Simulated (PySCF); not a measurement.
Point groups of optimised structures. The calculation used B3LYP/def2-SVPD in PySCF (dipole) on a GFN2-xTB geometry, gas phase. The symmetry is that of the one conformer found, every atom within 0.08 Å of its image; none is proved a minimum here.

What symmetry has `N#Cc1ccnnn1`?

Cs; asymmetric top; symmetry number 1; 2 operations, which sort the 10 atoms into 10 sets; dipole 4.72 D, in the ab plane, which is the mirror.

Point group, rotor type and polarity of `[CH3:1][NH:2][SiH:3]([PH2:4])[PH2:5]` with C1–N2–Si3–P4 -42°, N2–Si3–P4–H -81° and -173°, N2–Si3–P5–H -84° and -177°?

C1; asymmetric top; symmetry number 1; this conformer is chiral (no improper operation); dipole 0.64 D.

`[CH2:1]=[C:2]([CH3:3])/[P:4]=[CH:5]/[CH3:6]` with C1–C2–P4–C5 180°, H–C3–C2–C1 0° (nearest H), H–C6–C5–P4 0° (nearest H): symmetry, top, dipole?

Cs; asymmetric top; symmetry number 1; 2 operations, which sort the 15 atoms into 13 sets; dipole 1.45 D, in the ab plane, which is the mirror.

Cost: 3 timed runs behind this (TDDFT B3LYP/def2-SVPD; inputs of 10 to 15 atoms) took 23 to 73 s of wall time each, on one thread of various Arm Neoverse and Intel Xeon processors. The hosts were shared with other jobs, which can slow a run.
